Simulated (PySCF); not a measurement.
Ge(H)(Cl)2(Et), SMILES C[CH2][GeH]([Cl])[Cl] (C2H6Cl2Ge) (PBE0/def2-SVP optimised geometry):

```
11

Ge     0.617    -0.361     0.000
Cl    -0.030     1.702     0.000
Cl    -0.031    -1.234    -1.869
C     -0.270    -1.289     1.458
C     -1.789    -1.240     1.374
H      2.151    -0.361     0.000
H      0.106    -2.326     1.440
H      0.102    -0.830     2.389
H     -2.151    -1.702     0.444
H     -2.247    -1.777     2.218
H     -2.156    -0.202     1.395
```

Calculation: PBE0/def2-TZVP in PySCF.

Problem. What are the frontier orbital energies and the dipole moment?

Solution. HOMO-2 -9.18 eV, HOMO-1 -8.95 eV, HOMO -8.53 eV, LUMO -0.39 eV, LUMO+1 0.37 eV; dipole moment 2.85 D.

On the same geometry PBE/def2-TZVP run with PySCF gives HOMO-2 -7.73 eV, HOMO-1 -7.53 eV, HOMO -7.23 eV, LUMO -1.37 eV, LUMO+1 -0.52 eV; dipole moment 2.75 D.

Meta-Löwdin charges at PBE0/def2-TZVP: Ge1 0.79, Cl2 -0.31, Cl3 -0.31, C4 -0.40, C5 -0.34, H6 -0.05, H7 0.13, H8 0.13, H9 0.12, H10 0.12, H11 0.12.
